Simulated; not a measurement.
`C/C(F)=[CH]/[GeH3]` + `CC` → `C[CH2][GeH3]` + `C=C(C)F`  (formal exchange of groups at a Ge–C bond)

Computed with an electronic-structure code on PBE0-D4/def2-TZVP structures; ΔE is electronic, products minus reactants. CBS: MP2 limit from def2 TZ/QZ plus the TZ coupled-cluster correction, frozen cores. This one scheme is used for every species. Functionals use def2-TZVPP. For Ge outer-core shells are correlated without core-valence functions, which leaves a few kJ/mol of doubt a bond. Scalar relativity is left out up to krypton.

(1) Is it downhill or uphill in electronic energy at CCSD(T)/CBS, and by how much? (Best estimate.)

(2) What do these levels give: CAM-B3LYP-D4, ωB97X-V, LC-ωPBE, MP2/def2-TZVPP, CCSD/def2-TZVPP, CCSD/CBS(def2)? (An estimate is asked.)

Largest T1 diagnostic among the species: 0.012.

## Answers

(1) The program gave: Uphill: ΔE = +2.8 kcal/mol.

(2) Computed: CAM-B3LYP-D4 3.3, ωB97X-V 3.3, LC-ωPBE 3.2, MP2/def2-TZVPP 3.6, CCSD/def2-TZVPP 3.2, CCSD/CBS(def2) 2.6 kcal/mol.

At CCSD(T), def2-SVP lies +2.0 kcal/mol from the extrapolated value and def2-TZVPP +0.6 kcal/mol. Leaving LDA and LC-ωPBE aside and taking each functional with its dispersion term where it has one, the values, not all of them listed here, spread over 0.5 kcal/mol, from PBE-D4 to B97M-V.

Wall-clock times of runs on species here (8 to 12 atoms): PBE-D4/def2-TZVPP single point (4 runs), 0.75 to 3.1 s each; PBE0-D4/def2-TZVP vibrational analysis (4 runs), 20 s to 3.8 min each. They ran on 2 to 4 threads of Arm Neoverse V1 or Arm Neoverse V2 (where recorded). Some hosts were shared with other jobs. The program was a development build.
